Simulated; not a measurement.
Reactions of `C[B]([SiH3])[GaH2]`.

Gas-phase electronic energies from the program, PBE0-D4/def2-TZVP geometries. CCSD(T)/CBS adds triple-zeta CCSD(T) − MP2 to the extrapolated MP2 energy (def2 sets, frozen cores). This one scheme is used for every species. Functionals use def2-TZVPP. For Ga, Ge, Sc, Se outer-core shells are correlated without core-valence functions, which leaves a few kJ/mol of doubt a bond. Scalar relativity is left out up to krypton. One conformer a species, not always the lowest. Close contacts that the SMILES don't draw, and that count in the energies: O···Ga 2.33 Å in `C[B]([GaH2])CO`.

```json
{"reaction": "`C[B]([SiH3])[GaH2]` + CH₃OH → `C[B]([GaH2])CO` + SiH₄", "ωB97X-V (eV)": "-0.41"}
{"reaction": "`C[B]([SiH3])[GaH2]` + `C#CNC` → `C#CN(C)[SiH3]` + `C[BH][GaH2]`", "ωB97X-V (eV)": "-0.59"}
{"reaction": "`C[B]([SiH3])[GaH2]` + GeH₄ → `[GaH2][GeH3]` + `CB[SiH3]`", "ωB97X-V (eV)": "-0.44"}
{"reaction": "`C[B]([SiH3])[GaH2]` + `[NH2][Sc]([OH])[O][SiH3]` → `[NH2][Sc]([O][SiH3])[O][SiH3]` + `C[BH][GaH2]`", "ωB97X-V (eV)": "-1.24"}
{"reaction": "`C[B]([SiH3])[GaH2]` + H₂ → `[SiH3][BH][GaH2]` + CH₄", "ωB97X-V (eV)": "-0.29"}
{"reaction": "`C[B]([SiH3])[GaH2]` + H–F → `CB(F)[SiH3]` + `[GaH3]`", "ωB97X-V (eV)": "-1.66"}
{"reaction": "`C[B]([SiH3])[GaH2]` + `C=C` → `C=CB(C)[SiH3]` + `[GaH3]`", "ωB97X-V (eV)": "-0.32"}
{"reaction": "`C[B]([SiH3])[GaH2]` + CH₃OH → `COB(C)[SiH3]` + `[GaH3]`", "ωB97X-V (eV)": "-1.63"}
{"reaction": "`C[B]([SiH3])[GaH2]` + `C[SeH]` → `C[Se][GaH2]` + `CB[SiH3]`", "ωB97X-V (eV)": "-1.25"}
{"reaction": "`C[B]([SiH3])[GaH2]` + NH₃ → `C[B](N)[GaH2]` + SiH₄", "ωB97X-V (eV)": "-1.53"}
```

Q: Give the CCSD(T)/CBS values in the same order. (Estimate.)

A: The calculation gave: -0.38, -0.61, -0.42, -1.26, -0.27, -1.46, -0.24, -1.53, -1.26, -1.49 eV.

Largest T1 diagnostic: 0.015, for `[NH2][Sc]([OH])[O][SiH3]`.

Wall times of runs on species here (2 to 14 atoms): PBE0-D4/def2-TZVPP single point (25 runs), 0.05 to 6.5 s each on 2 to 4 threads, plus one NVIDIA H100 GPU for 3 of the runs; PBE0-D4/def2-TZVP vibrational analysis (24 runs), 0.15 s to 5.3 min each on 2 to 4 threads, plus one NVIDIA H100 GPU for 3 of the runs. They ran on various AMD EPYC, Arm Neoverse and Intel Xeon processors (where recorded). Some hosts and some GPUs were shared with other jobs. The program was a development build.
